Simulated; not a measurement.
Results of a calculation; reference values are marked as such.
All-electron atom: Cn36+ in [Xe] 4f14 5d(3/2: 4, 5/2: 4) (not the ground configuration). Level of theory: Dirac Kohn-Sham, PBE, spin-unpolarised, spherical densities, finite nucleus; Fermi nuclear charge, rms radius 6.07 fm (estimated from 0.836 A^(1/3) + 0.57 fm) (a radial shooting solver on a logarithmic mesh with Libxc functionals).

Radial electron density D(r) = 4 pi r^2 rho(r):

| r (bohr) | D(r) (e/bohr) |
|---|---|
| 0.00165 | 116.2 |
| 0.002148 | 141.8 |
| 0.002797 | 167.1 |
| 0.003613 | 188.0 |
| 0.004705 | 201.5 |
| 0.006127 | 203.4 |
| 0.007914 | 193.8 |
| 0.01031 | 178.2 |
| 0.01342 | 169.8 |
| 0.01733 | 179.9 |
| 0.02257 | 206.8 |
| 0.02939 | 226.7 |
| 0.03796 | 216.2 |
| 0.04943 | 191.1 |
| 0.06437 | 198.5 |
| 0.08315 | 227.7 |
| 0.1083 | 208.4 |
| 0.141 | 158.6 |
| 0.1821 | 165.6 |
| 0.2371 | 169.2 |
| 0.3088 | 105.7 |
| 0.3989 | 64.42 |
| 0.5194 | 49.69 |
| 0.6763 | 21.12 |
| 0.8736 | 3.518 |
| 1.138 | 0.1627 |
| 1.481 | 0.001555 |

D(r) has 4 maxima, at r = 0.00557, 0.0308, 0.0886, 0.214 bohr, and minima at 0.0134, 0.0540, 0.154 bohr, inside which lie 2.25, 10.53, 30.09 electrons.

The run behind this needed 0.13 s of wall time on one thread (processor not recorded).
